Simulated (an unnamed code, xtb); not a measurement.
One start, two levels: [W(O)2Cl2]+ (intended: bonds W1–O2, W1–O3, W1–Cl4, W1–Cl5), bond W1-Cl4 stretched by 0.9 A.

```xyz
5

W      0.2006     0.1960    -0.1082
O      0.3627     0.3233    -1.7710
O      0.4187     1.6389     0.7150
Cl    -2.6007    -0.8952     0.5322
Cl     1.6187    -1.2630     0.6319
```
Charge +1, spin multiplicity 2.

With GFN2-xTB (xtb) the first stationary point (minimum) lies 1.49 eV below the start; the intended bonds are there; point group C2v.

Question: What does PBE0/def2-TZVP with def2 ECPs, unrestricted in the unnamed code give from the same start?

Answer: The same connectivity: the first stationary point (first-order saddle, 204i cm⁻¹; C2v, probably held by the symmetry of the start) lies 1.77 eV below the start; after following the imaginary mode down by a further 0.002 eV, the intended bonds are there; point group Cs.
Bonds (Å): W1–O2 1.778, W1–O3 1.702, W1–Cl4 2.190, W1–Cl5 2.190; angles (°): O2–W1–O3 98.3, O2–W1–Cl4 111.1, O2–W1–Cl5 111.1, O3–W1–Cl4 110.3, O3–W1–Cl5 110.3, Cl4–W1–Cl5 114.5. Spin–orbit coupling is left out, which matters for heavy atoms. The multiplicity was held at 2; other spin states were not compared, and one may lie lower.
GFN2-xTB: This xTB method has no spin polarisation; the multiplicity only sets the occupations.
PBE0: <S²> = 0.80. Bonds are judged by distance (1.2 times the sum of covalent radii, 1.32 for bridging hydrogen, 1.5 where pieces are held stiffly; atoms across a flat four-ring of two O, N, S or halogen bridges, and doubly bridged s-block atoms, are not joined).
